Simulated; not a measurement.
Born–Oppenheimer molecular dynamics of C2H7BN2 (12 atoms, charge 0, multiplicity 1). It starts at the highest image of a converged band. Of that band: The profile has 2 maxima (images 2, 8) with wells between them (image 5): this band takes more than one step, which may be the mechanism or a detour left from its start path. Neighbouring images differ by up to 2.1 eV, so the band resolves the path poorly. A vibrational analysis at the climbing image gives one clearly imaginary mode, 1612i cm⁻¹: a first-order saddle point.

Computed with RKS PBE0-D4/def2-SVP.

```json
{
  "ensemble": "NVE (velocity Verlet)",
  "time step": "0.5 fs",
  "steps asked": "200",
  "starting velocities drawn for": "100 K",
  "seed": "10000"
}
```

Frames 0.5 fs apart, positions in Å, forces in eV/Å.

Velocities at 30.0 fs (Å/ps):

```
C -3.29 1.23 -1.09
C -3.77 -0.69 -0.16
N -0.41 5.55 8.54
B 16.14 3.13 3.72
N -1.75 -9.94 -11.41
H -1.46 -5.50 -6.80
H -10.12 -1.11 -6.46
H -0.68 -4.85 -2.53
H 0.14 3.29 17.77
H -36.12 -1.13 -6.78
H -1.85 25.68 11.62
H -8.83 4.50 8.03
```

```xyz
12
Properties=species:S:1:pos:R:3:forces:R:3 time_fs=30.0 energy_less_start_eV=-0.443 T=442
C -1.566 0.882 1.001 0.86 0.26 0.17
C -0.249 0.761 0.248 -0.11 -0.58 -0.65
N 0.858 -0.007 0.817 0.78 -0.45 -0.03
B 0.471 -0.546 -0.339 0.20 1.43 0.49
N 1.382 -1.399 -1.379 -3.85 0.61 -0.02
H -2.400 1.042 0.322 -0.46 0.19 -0.19
H -1.489 1.738 1.725 -0.16 -0.43 -0.46
H -1.743 -0.015 1.588 -0.19 -0.46 0.19
H 0.031 1.771 -0.121 0.11 -0.09 -0.01
H 2.335 -1.405 -1.117 1.59 -0.10 0.30
H 1.158 -1.008 -2.294 0.76 0.41 -0.09
H 0.937 -2.307 -1.455 0.46 -0.79 0.30
12
Properties=species:S:1:pos:R:3:forces:R:3 time_fs=30.5 energy_less_start_eV=-0.421 T=426
C -1.567 0.882 1.000 0.79 0.08 0.11
C -0.251 0.760 0.247 -0.04 -0.59 -0.65
N 0.858 -0.004 0.822 0.80 -0.50 -0.05
B 0.479 -0.545 -0.337 0.09 1.48 0.52
N 1.381 -1.404 -1.385 -4.39 0.87 0.04
H -2.401 1.040 0.319 -0.43 0.19 -0.16
H -1.495 1.737 1.722 -0.14 -0.36 -0.40
H -1.744 -0.018 1.587 -0.19 -0.38 0.16
H 0.032 1.772 -0.112 0.11 -0.08 -0.05
H 2.319 -1.405 -1.120 2.33 -0.12 0.50
H 1.158 -0.995 -2.289 0.70 0.37 -0.22
H 0.933 -2.305 -1.451 0.36 -0.95 0.20
12
Properties=species:S:1:pos:R:3:forces:R:3 time_fs=31.0 energy_less_start_eV=-0.409 T=417
C -1.569 0.883 1.000 0.67 -0.15 0.02
C -0.253 0.760 0.247 0.04 -0.59 -0.65
N 0.858 -0.002 0.826 0.81 -0.54 -0.06
B 0.487 -0.543 -0.335 -0.02 1.52 0.53
N 1.379 -1.409 -1.391 -4.61 1.07 0.16
H -2.404 1.038 0.315 -0.36 0.17 -0.10
H -1.500 1.735 1.717 -0.12 -0.26 -0.30
H -1.745 -0.022 1.587 -0.18 -0.26 0.10
H 0.032 1.774 -0.104 0.11 -0.07 -0.09
H 2.308 -1.406 -1.121 2.75 -0.14 0.62
H 1.160 -0.981 -2.284 0.64 0.31 -0.33
H 0.930 -2.306 -1.446 0.27 -1.05 0.11
12
Properties=species:S:1:pos:R:3:forces:R:3 time_fs=31.5 energy_less_start_eV=-0.417 T=423
C -1.570 0.884 0.999 0.53 -0.42 -0.11
C -0.255 0.759 0.247 0.12 -0.58 -0.64
N 0.858 0.001 0.830 0.83 -0.59 -0.06
B 0.495 -0.540 -0.333 -0.12 1.54 0.53
N 1.376 -1.413 -1.396 -4.43 1.23 0.37
H -2.407 1.036 0.310 -0.28 0.15 -0.03
H -1.506 1.732 1.711 -0.10 -0.13 -0.18
H -1.746 -0.026 1.586 -0.16 -0.13 0.03
H 0.033 1.775 -0.095 0.11 -0.07 -0.12
H 2.304 -1.407 -1.122 2.73 -0.15 0.62
H 1.163 -0.966 -2.279 0.57 0.23 -0.41
H 0.928 -2.310 -1.441 0.21 -1.07 0.01
12
Properties=species:S:1:pos:R:3:forces:R:3 time_fs=32.0 energy_less_start_eV=-0.444 T=443
C -1.571 0.884 0.999 0.36 -0.71 -0.25
C -0.257 0.758 0.246 0.20 -0.57 -0.63
N 0.859 0.003 0.834 0.84 -0.62 -0.06
B 0.503 -0.537 -0.330 -0.22 1.55 0.51
N 1.373 -1.418 -1.402 -3.86 1.32 0.67
H -2.410 1.035 0.306 -0.17 0.12 0.05
H -1.512 1.729 1.705 -0.07 0.02 -0.05
H -1.748 -0.031 1.586 -0.14 0.00 -0.04
H 0.034 1.776 -0.087 0.10 -0.06 -0.16
H 2.307 -1.409 -1.121 2.29 -0.17 0.49
H 1.167 -0.950 -2.276 0.50 0.12 -0.45
H 0.926 -2.316 -1.435 0.18 -1.00 -0.09
12
Properties=species:S:1:pos:R:3:forces:R:3 time_fs=32.5 energy_less_start_eV=-0.475 T=466
C -1.572 0.885 0.998 0.19 -0.98 -0.41
C -0.259 0.757 0.246 0.27 -0.54 -0.62
N 0.859 0.005 0.839 0.85 -0.65 -0.04
B 0.511 -0.534 -0.328 -0.31 1.53 0.47
N 1.369 -1.422 -1.407 -3.03 1.36 1.03
H -2.415 1.034 0.302 -0.06 0.09 0.14
H -1.518 1.727 1.699 -0.04 0.16 0.09
H -1.750 -0.036 1.585 -0.12 0.13 -0.11
H 0.035 1.777 -0.079 0.09 -0.07 -0.19
H 2.315 -1.411 -1.118 1.54 -0.18 0.28
H 1.173 -0.935 -2.273 0.43 -0.01 -0.45
H 0.924 -2.324 -1.431 0.19 -0.85 -0.18
12
Properties=species:S:1:pos:R:3:forces:R:3 time_fs=33.0 energy_less_start_eV=-0.495 T=482
C -1.573 0.885 0.998 0.02 -1.24 -0.56
C -0.260 0.756 0.245 0.35 -0.50 -0.60
N 0.860 0.008 0.843 0.86 -0.67 -0.02
B 0.519 -0.531 -0.325 -0.40 1.50 0.42
N 1.364 -1.426 -1.413 -2.10 1.36 1.39
H -2.419 1.033 0.298 0.05 0.07 0.22
H -1.525 1.724 1.694 -0.02 0.30 0.22
H -1.753 -0.040 1.585 -0.11 0.25 -0.16
H 0.036 1.778 -0.072 0.07 -0.07 -0.22
H 2.327 -1.414 -1.115 0.67 -0.20 0.02
H 1.180 -0.919 -2.272 0.36 -0.17 -0.41
H 0.923 -2.335 -1.426 0.23 -0.62 -0.28
12
Properties=species:S:1:pos:R:3:forces:R:3 time_fs=33.5 energy_less_start_eV=-0.495 T=482
C -1.574 0.885 0.997 -0.12 -1.44 -0.70
C -0.262 0.755 0.244 0.42 -0.46 -0.58
N 0.860 0.010 0.847 0.87 -0.69 0.00
B 0.527 -0.527 -0.323 -0.47 1.45 0.35
N 1.359 -1.429 -1.418 -1.22 1.34 1.71
H -2.423 1.032 0.295 0.14 0.04 0.29
H -1.531 1.722 1.688 0.01 0.41 0.32
H -1.755 -0.044 1.583 -0.09 0.34 -0.21
H 0.038 1.778 -0.065 0.05 -0.08 -0.24
H 2.340 -1.417 -1.113 -0.17 -0.22 -0.23
H 1.188 -0.903 -2.272 0.30 -0.34 -0.34
H 0.923 -2.347 -1.422 0.28 -0.35 -0.37
12
Properties=species:S:1:pos:R:3:forces:R:3 time_fs=34.0 energy_less_start_eV=-0.475 T=466
C -1.575 0.885 0.996 -0.24 -1.57 -0.80
C -0.264 0.754 0.243 0.50 -0.41 -0.56
N 0.861 0.012 0.851 0.87 -0.70 0.04
B 0.535 -0.523 -0.320 -0.55 1.38 0.28
N 1.353 -1.433 -1.422 -0.47 1.30 1.96
H -2.427 1.032 0.292 0.22 0.02 0.34
H -1.538 1.722 1.684 0.03 0.48 0.39
H -1.758 -0.048 1.582 -0.08 0.40 -0.23
H 0.040 1.778 -0.059 0.03 -0.09 -0.27
H 2.353 -1.420 -1.110 -0.89 -0.24 -0.44
H 1.196 -0.889 -2.272 0.24 -0.52 -0.25
H 0.923 -2.360 -1.419 0.33 -0.06 -0.46
12
Properties=species:S:1:pos:R:3:forces:R:3 time_fs=34.5 energy_less_start_eV=-0.442 T=442
C -1.576 0.884 0.995 -0.32 -1.62 -0.85
C -0.265 0.753 0.242 0.56 -0.35 -0.54
N 0.862 0.014 0.856 0.88 -0.71 0.07
B 0.542 -0.519 -0.317 -0.62 1.30 0.19
N 1.348 -1.436 -1.427 0.13 1.26 2.15
H -2.431 1.031 0.290 0.28 0.00 0.37
H -1.544 1.722 1.680 0.05 0.49 0.42
H -1.762 -0.050 1.580 -0.07 0.43 -0.24
H 0.042 1.779 -0.053 0.01 -0.10 -0.29
H 2.364 -1.424 -1.109 -1.45 -0.24 -0.61
H 1.205 -0.876 -2.274 0.18 -0.70 -0.15
H 0.924 -2.372 -1.417 0.37 0.23 -0.54
12
Properties=species:S:1:pos:R:3:forces:R:3 time_fs=35.0 energy_less_start_eV=-0.407 T=415
C -1.578 0.883 0.994 -0.37 -1.58 -0.86
C -0.267 0.752 0.240 0.62 -0.28 -0.51
N 0.863 0.015 0.860 0.88 -0.71 0.11
B 0.550 -0.514 -0.315 -0.69 1.21 0.10
N 1.343 -1.439 -1.431 0.58 1.23 2.27
H -2.433 1.031 0.289 0.30 -0.01 0.37
H -1.550 1.724 1.678 0.07 0.45 0.41
H -1.765 -0.051 1.577 -0.06 0.43 -0.22
H 0.043 1.779 -0.048 -0.01 -0.11 -0.30
H 2.371 -1.429 -1.109 -1.84 -0.24 -0.71
H 1.214 -0.864 -2.275 0.12 -0.86 -0.05
H 0.926 -2.385 -1.417 0.40 0.48 -0.61
12
Properties=species:S:1:pos:R:3:forces:R:3 time_fs=35.5 energy_less_start_eV=-0.379 T=394
C -1.579 0.882 0.992 -0.38 -1.47 -0.83
C -0.268 0.750 0.239 0.68 -0.22 -0.48
N 0.865 0.017 0.864 0.88 -0.70 0.16
B 0.557 -0.509 -0.312 -0.75 1.12 0.01
N 1.338 -1.442 -1.435 0.89 1.22 2.34
H -2.435 1.030 0.289 0.30 -0.02 0.35
H -1.556 1.726 1.676 0.09 0.36 0.35
H -1.768 -0.051 1.574 -0.06 0.39 -0.18
H 0.045 1.778 -0.044 -0.04 -0.12 -0.32
H 2.374 -1.434 -1.111 -2.06 -0.24 -0.76
H 1.224 -0.855 -2.277 0.05 -1.00 0.03
H 0.929 -2.396 -1.418 0.40 0.68 -0.66
```

Of the whole run (100 fs, mean temperature of the second half 471 K): The conserved energy stayed within 0.15 meV per atom of its start (net change 0.089 meV per atom), so the integration is sound. The system heated up, since it started high on the potential surface and ran downhill. A run of 0.1 ps of so small a system gives no equilibrium averages. The orbitals stay closed-shell, which can raise the energy where a bond breaks towards radicals; this wasn't checked here.

Time of the run: 3.2 min on 2 threads of AMD EPYC 9R45 96-Core Processor (Zen 5), with other jobs on the host, peak memory 0.24 GiB.
